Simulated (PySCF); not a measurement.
C₄HFN₂Se.
SMILES: `C#CC1=N[Se]N=C1F`

Four sets of settings were typed for PySCF runs (density fitting) on one GFN2-xTB geometry. Runs with no stated cap are allowed at least 80 cycles.

Question: One run ended without self-consistency. Which?
A. HSE06/pcSseg-1, at most 1 cycle, start guess 1e
B. BLYP/pcseg-1, IEF-PCM chloroform, fitting basis def2-qzvpp-jkfit
C. PBE0/pcSseg-1
D. PBE0/def2-SVPD

Answer: A. The cap of 1 cycle ended the SCF with an orbital gradient of 3.9e+01, before the energy threshold of 1e-09 Eh and the gradient threshold (its square root) were both met. Raise the cap, and go back to the default start guess. Its energy and orbitals aren't self-consistent and shouldn't be used.

The end of its output:
```
final grid: 96872 points
cycle   1  E = -2143.7154390937  dE =  1.009e+02  |g| = 3.936e+01  |ddm| = 5.802e+01
SCF not converged, last energy = -2143.7154390937
```

The others met their thresholds:

```csv
settings,basis functions,SCF cycles,E (Eh),HOMO (eV),LUMO (eV),dipole (D)
PBE0/pcSseg-1,165,14,-2762.8406,-7.55,-2.35,0.98
PBE0/def2-SVPD,192,13,-2762.5941,-7.52,-2.39,1.01
"BLYP/pcseg-1, IEF-PCM chloroform, fitting basis def2-qzvpp-jkfit",130,12,-2763.4592,-6.23,-2.84,1.02
```

Cycle counts include a coarse-grid stage where the run had one.

Timing: 4 timed runs behind this (inputs of 9 atoms; 1 unconverged or failed) lasted 13 to 76 s of wall time each, on one thread (processor not recorded). Among them: PBE0/pcSseg-1 NMR shielding, 30 s; BLYP/pcseg-1 indirect spin-spin coupling, 46 s; TDDFT PBE0/def2-SVPD, 76 s. Each time covers all that its run computed.
